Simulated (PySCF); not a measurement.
An unknown is described by computed data only.

Elements present: C, F, H and O. Monoisotopic mass: 132.0587 u.

* NMR, other nuclei: isotropic shieldings of nuclei other than C and H, by class: 246 (1 O), 281 (1 O), 341 (1 F) ppm [GIAO PBE0/pcSseg-1]
* 13C NMR: chemical shifts (computed TMS as zero) by class: 103.1 (1 C), 84.1 (1 C), 59.9 (1 C), 59.0 (1 C), 39.7 (1 C), 35.3 (1 C) ppm [GIAO PBE0/pcSseg-1]
* Rotational structure: rotational constants A, B, C: 3.302, 1.167, 1.033 GHz [GFN2-xTB]
* Dipole: 3.24 D [PBE0/pcSseg-1]
* 1H NMR: chemical shifts (computed TMS as zero) by class: 3.83 (1 H), 3.34 (3 H), 3.27 (1 H), 2.44 (1 H), 2.04 (1 H), 2.03 (1 H), 1.91 (1 H) ppm [GIAO PBE0/pcSseg-1]

Gas-phase values; electronic properties from PySCF, density fitting. Levels stand in brackets. Isolated species at its GFN2-xTB geometry (one conformer only). NMR values are class means; diastereotopic atoms form classes of their own.

Problem. Which formula fits the mass and the elements?

Solution. C6H9FO2 (calculated 132.0587). No other formula that holds each of these elements comes within 0.0003 u with a fitting electron parity and a possible valence count.

Problem. What is the compound? Reason from the data.

Solution. Numbering: `[CH3:1][O:2][C@@H:3]1[CH2:4][C@@H:5]2[O:6][C@:7]2([F:8])[CH2:9]1`. Its formula, C6H9FO2, gives 2 degrees of unsaturation: 2 rings and 0 π bonds in the structure found. 6 carbons fall into 6 classes; from least to most shielded: sp3 C–F carbon [C7] (103.1 ppm), ring sp3 carbon bound to oxygen [C3] (84.1 ppm), ring sp3 carbon bound to oxygen [C5] (59.9 ppm), methoxy carbon [C1] (59.0 ppm), ring CH2 carbon [C4] (39.7 ppm), ring CH2 carbon [C9] (35.3 ppm). Hydrogen classes from least to most shielded: 1 H on an sp3 carbon bound to oxygen, C3 (3.83 ppm), 3 H on a methoxy carbon, C1 (3.34 ppm, a mean of values up to 0.9 ppm apart in this geometry), 1 H on an sp3 carbon bound to oxygen, C5 (3.27 ppm), 1 H on a ring CH2 carbon, C9 (2.44 ppm), 1 H on a ring CH2 carbon, C4 (2.04 ppm), 1 H on a ring CH2 carbon, C9 (2.03 ppm), 1 H on a ring CH2 carbon, C4 (1.91 ppm). The other shieldings belong to: 246 ppm, epoxide oxygen [O6]; 281 ppm, ether oxygen [O2]; 341 ppm, alkyl fluorine [F8]. The optimised geometry has point group C1 and is an asymmetric top. Structure: `CO[C@@H]1C[C@@H]2O[C@]2(F)C1`. Computed isomers that give other values at the same levels: `O=CC1(F)CCOCC1` (13C chemical shifts (computed TMS as zero) by class: 216.5 (1 C), 96.4 (1 C), 65.9 (2 C), 37.4 (2 C) ppm); `COC(C(=O)F)=C(C)C` (13C chemical shifts (computed TMS as zero) by class: 165.2 (1 C), 163.3 (1 C), 144.9 (1 C), 60.9 (1 C), 24.9 (1 C), 24.5 (1 C) ppm); `CO[C@@H]1C[C@]1(C)C(=O)F` (13C chemical shifts (computed TMS as zero) by class: 174.5 (1 C), 74.4 (1 C), 61.2 (1 C), 25.9 (1 C), 25.7 (1 C), 20.9 (1 C) ppm). The assignments are read from this structure; whether some other isomer fits the data as well wasn't checked. The mirror image fits equally.

Run times: 4 timed runs behind this (PBE0/pcSseg-1 NMR shielding; inputs of 18 atoms) took 33 s to 2.1 min of wall time each, on one thread (processor not recorded).
